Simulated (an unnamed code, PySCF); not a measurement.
Si(Cl)2(I)(Me) (CH₃Cl₂ISi), SMILES I[Si](Cl)(Cl)C.

Geometry optimised at B3LYP-D3(BJ)/def2-SVP. The def2 effective core potentials stand for the cores of I; spin–orbit coupling is left out.

Vertical ionisation energy (IE) and electron affinity (EA) in eV. Rows of orbital energies are one-electron estimates. Where ΔSCF, EOM or ADC give a negative EA the extra electron is unbound and the value depends on the basis.

```json
[
 {"level": "−ε(HOMO), −ε(LUMO), B3LYP/def2-TZVP (PySCF)", "IE": "7.68", "EA": "1.32"},
 {"level": "−ε(HOMO), −ε(LUMO), PBE/def2-TZVP (PySCF)", "IE": "?", "EA": "?"},
 {"level": "ΔSCF, PBE0/def2-SVPD (unnamed code), final states of multiplicity 2 and 2", "IE": "10.04", "EA": "-0.19"},
 {"level": "ΔSCF, PBE/def2-SVPD (unnamed code), final states of multiplicity 2 and 2", "IE": "9.71", "EA": "-0.06"}
]
```

Task: What belongs in the gaps? (An estimate is asked for; the answer gives what the named calculation found.)

Result: 
- −ε(HOMO), −ε(LUMO), PBE/def2-TZVP (PySCF), IE: 6.77
- −ε(HOMO), −ε(LUMO), PBE/def2-TZVP (PySCF), EA: 1.95

Task: What vertical singlet–triplet gap does ΔSCF give with PBE0/def2-SVPD (unnamed code) and with PBE/def2-SVPD (unnamed code)? (The exact figures need the calculation; the answer reports its results.)

Result: 5.06 and 4.84 eV (triplet above singlet where positive).
